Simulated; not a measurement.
Reactions of C$_{2}$H$_{5}$F$_{2}$InO, SMILES `CC[O][In]([F])[F]`.

Program: an electronic-structure code. Geometries: PBE0-D4/def2-TZVP. ΔE: electronic, gas phase. CCSD(T)/CBS adds triple-zeta CCSD(T) − MP2 to the extrapolated MP2 energy (def2 sets, frozen cores). This one scheme is used for every species. DFT in def2-TZVPP. Elements past krypton have def2 core potentials. For I, In, Se outer-core shells are correlated without core-valence functions, which leaves a few kJ/mol of doubt a bond. Scalar relativity is left out up to krypton. One conformer a species, not always the lowest.

```
                                                                    reaction  CCSD/CBS(def2) (kJ/mol)  PBE0-D4 (kJ/mol)  CCSD(T)/CBS(def2) (kJ/mol)
         `CC[O][In]([F])[F]` + `N=C(O)Cl` → `COC(=N)Cl` + `C[O][In]([F])[F]`                       81                82                          82
                  `CC[O][In]([F])[F]` + H₂Se → `[F][In]([F])[SeH]` + ethanol                      -97              -105                         -93
                `CC[O][In]([F])[F]` + `N#CO` → `CCOC#N` + `[OH][In]([F])[F]`                      -21               -20                         -21
                          `CC[O][In]([F])[F]` + H₂ → `[F][InH][F]` + ethanol                      -18               -27                         -10
       `CC[O][In]([F])[F]` + `C=C(O)C=N` → `C=C(C=N)OC` + `C[O][In]([F])[F]`                       97               104                         100
             `CC[O][In]([F])[F]` + `B[SeH]` → `B[Se]CC` + `[OH][In]([F])[F]`                      -47               -47                         -48
`CC[O][In]([F])[F]` + tert-butylamine → `CC(C)(C)[NH][In]([F])[F]` + ethanol                       -1                -2                          -2
           `CC[O][In]([F])[F]` + silanol → `[F][In]([F])[O][SiH3]` + ethanol                      -13                -9                         -10
                      `CC[O][In]([F])[F]` + HI → `[F][In]([F])[I]` + ethanol                     -125              -130                        -121
```

Largest T1 diagnostic: 0.018, for `[OH][In]([F])[F]`.

Wall-clock times of runs on species here (2 to 18 atoms): PBE0-D4/def2-TZVPP single point (22 runs), 0.05 to 6.5 s each on 2 to 4 threads, plus one NVIDIA H100 GPU for one of the runs; PBE0-D4/def2-TZVP relaxation (22 runs), 0.15 s to 1.9 min each on 2 to 4 threads, plus one NVIDIA H100 GPU for one of the runs; CCSD(T)/def2-TZVPP single point (22 runs), 0.1 s to 10 min each on 2 to 4 threads, plus one NVIDIA H100 GPU for 2 of the runs; PBE0-D4/def2-TZVP vibrational analysis (20 runs), 0.15 s to 5.1 min each on 2 to 4 threads. They ran on various AMD EPYC, Arm Neoverse and Intel Xeon processors (where recorded). Some hosts and some GPUs were shared with other jobs. The program was a development build.
